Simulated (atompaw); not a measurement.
# Building the PAW (atompaw) potential for Fe (LDA (PW92), scalar-relativistic).

Input for atompaw 4.2.0.5:

```
Fe 26
LDA-PW scalarrelativistic loggrid 1500 logderivrange -6 5 276
4 4 3 0 0 0
4 0 1.5
4 1 0
3 2 6.5
0 0 0
c
c
c
v
c
v
v
v
2
2.10 1.60 2.00 1.85
y
0.6
n
n
y
3.3
n
custom rrkj gramschmidtortho sinc
bessel
2.10
2.10
1.25
2.10
2.10
2.10
PWSCFOUT
UPFDX 0.0125d0 UPFXMIN -7.d0 UPFZMESH 26.d0
END
```

Command:

```bash
atompaw < Fe.input > Fe.log
```

Output (summary file):

```
Completed calculations for Fe (AE)

 Exchange-correlation type: LDA, Perdew-Wang correlation

 Radial integration grid is logarithmic
 r0 =   3.1899155E-04 h =   8.2937802E-03   n =      1500 rmax =   8.0000000E+01

 Scalar relativistic calculation

 AEatom converged in  46 iterations
   nz     =  26.00
   delta  =       5.843002794484E-17

 All Electron Orbital energies:
  n  l      occupancy      energy
  1  0      2.0000000E+00 -5.1308018E+02
  2  0      2.0000000E+00 -5.9909680E+01
  3  0      2.0000000E+00 -6.6927258E+00
  4  0      1.5000000E+00 -3.6336342E-01
  2  1      6.0000000E+00 -5.1099445E+01
  3  1      6.0000000E+00 -4.2296541E+00
  4  1      0.0000000E+00 -8.6698527E-02
  3  2      6.5000000E+00 -4.2119152E-01

 Total energy
   Total                    :    -2540.43347262466477

 ---
 Completed calculations for Fe (SC)

 Exchange-correlation type: LDA, Perdew-Wang correlation

 Radial integration grid is logarithmic
 r0 =   3.1899155E-04 h =   8.2937802E-03   n =      1500 rmax =   8.0000000E+01

 Scalar relativistic calculation

 SCatom converged in   4 iterations
   nz     =  26.00
   delta  =       1.549702925925E-17

 Valence Electron Orbital energies:
  n  l      occupancy      energy
   4  0      1.5000000E+00 -3.6336341E-01
   3  1      6.0000000E+00 -4.2296541E+00
   4  1      0.0000000E+00 -8.6698526E-02
   3  2      6.5000000E+00 -4.2119152E-01

 Total energy
   Total                    :    -2540.43347262977750
   Valence                  :     -260.05457355706017

 PAW parameters:
       lmax =            2
         rc =    2.1153157433524408
        irc =         1062
   rc_shape =    1.6087570559786715
    rc_vloc =    2.0126126691924631
    rc_core =    1.8524002028615802
   Vloc: truncated form - Vps(r)=A.sin(qr)/r for r<rc
   Projector type: RRKJ pseudization + Gram-Schmidt ortho.
   Sinc^2 compensation charge shape zeroed at   1.6088E+00

 Number of basis functions     6
 No.   n  nodes  l      Energy         Cp coeff         Occ
  1    4    3    0   -0.3633634E+00  0.1000000E+01  0.1500000E+01
  2  999    4    0    0.6000000E+00  0.8821164E-02  0.0000000E+00
  3    3    1    1   -0.4229654E+01  0.1000000E+01  0.6000000E+01
  4    4    2    1   -0.8669853E-01  0.7888394E+00  0.0000000E+00
  5    3    0    2   -0.4211915E+00  0.1000000E+01  0.6500000E+01
  6  999    1    2    0.3300000E+01  0.1084840E+00  0.0000000E+00

 Eigenvalues of overlap operator (in the basis of projectors):
    1        7.32287666E-01
    2        1.02368465E+00
    3        1.26210254E+00
    4        4.58397362E+00
    5        1.05879979E+02
    6        1.67258544E+02

 Orbital leakage outside PAW augmentation regions
   orb  is_core?  %out_of_sphere
   1 0    T          -0.00
   2 0    T           0.00
   3 0    T           0.17
   4 0    F          78.10
   2 1    T           0.00
   3 1    F           0.55
   4 1    F          93.63
   3 2    F          10.67

 Summary of PAW energies
   Total valence energy     :   -260.05458447094964
   Smooth energy            :     71.69562258007898
   One center               :   -331.75020705102861
   Smooth kinetic           :     47.85567456601073
   Vloc energy              :     23.71178888973772
   Smooth exch-corr         :    -10.64290479046817
   One-center xc            :    -96.05126482953116
```

The run took about 8.3 s on one core of a shared server CPU.
